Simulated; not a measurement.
# Worked example: C2H3BrF2 + KF → C2H3F3 + KBr

Species: C2H3BrF2 `FCC(F)Br`, singlet; KF, singlet; C2H3F3 (1,1,2-trifluoroethane) `FCC(F)F`, singlet; KBr, singlet. The partners trade Br for F: C–Br and K–F bonds give way to C–F and K–Br.

Shapes, held fixed at every level: PBE0-D4/def2-TZVP. Flexible molecules stand in one conformer, not always the lowest. Programs: an electronic-structure code. Electronic energies: no zero-point or thermal term.

At CCSD(T)/def2-TZVPP; 1 Eh = 2625.50 kJ/mol:

| species | energy (Eh) |
| --- | --- |
| C2H3BrF2 | -2850.047770 |
| KF | -699.121774 |
| C2H3F3 | -377.087228 |
| KBr | -3172.127845 |

Task: Work out ΔE of the reaction at this level.

Result: 
1. Products less reactants: (-377.087228) + (-3172.127845) − [(-2850.047770) + (-699.121774)] = -0.045529 Eh = -119.5 kJ/mol.

Other levels give -125.7 (CCSD/def2-TZVPP) to -94.8 kJ/mol (PBE-D4/def2-TZVPP). No measured value is set beside it here. Relativity is left out for Br unless named. Correlated rows may include outer-core shells of Br, K, which these sets cover unevenly.

Timing: 27 timed runs behind this (inputs of 2 to 8 atoms) took 0.4 s to 1.8 min of wall time each (median 2.2 s), on 2 to 4 threads of AMD EPYC 7B13 (where recorded). Some hosts were shared, so the times are rough. The program was a development build.
